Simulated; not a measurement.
Species: Fm3+. Configuration: [Rn] 5f11 (the NIST ground configuration). Method: scalar-relativistic Kohn-Sham, Slater X-alpha with alpha = 0.793, spin-unpolarised, spherical densities, finite nucleus; Fermi nuclear charge, rms radius 5.89 fm (estimated from 0.836 A^(1/3) + 0.57 fm); computed with a radial shooting solver on a logarithmic mesh with Libxc functionals.

Normalised radial functions P(r) = r R(r), r in bohr:

r	4f	5f
0.001859	0.0000	0.0000
0.00248	0.0000	0.0000
0.003334	0.0000	0.0000
0.004447	0.0000	0.0000
0.005979	0.0001	0.0000
0.007975	0.0003	0.0001
0.01072	0.0008	0.0003
0.0143	0.0022	0.0009
0.01923	0.0063	0.0024
0.02564	0.0165	0.0063
0.0342	0.0418	0.0160
0.04598	0.1025	0.0391
0.06133	0.2282	0.0865
0.08245	0.4723	0.1771
0.11	0.8538	0.3134
0.1479	1.3539	0.4748
0.1972	1.7809	0.5638
0.2651	1.9039	0.4498
0.3536	1.5872	0.0685
0.4717	0.9900	-0.4764
0.6341	0.4217	-0.9334
0.8458	0.1185	-1.0599
1.137	0.0185	-0.8827
1.517	0.0016	-0.5858
2.039	0.0000	-0.3081
2.72	0.0000	-0.1279
3.656	0.0000	-0.0364
4.877	0.0000	-0.0067

4f: eigenvalue -607.45 eV, 0 radial nodes, <r> = 0.303 bohr, 90 % of the charge inside 0.465 bohr. 5f: eigenvalue -36.848 eV, 1 radial node at r = 0.368 bohr, <r> = 1.04 bohr, 90 % of the charge inside 1.65 bohr.

Timing: the calculation behind this needed 0.18 s of wall time on one thread (processor not recorded).
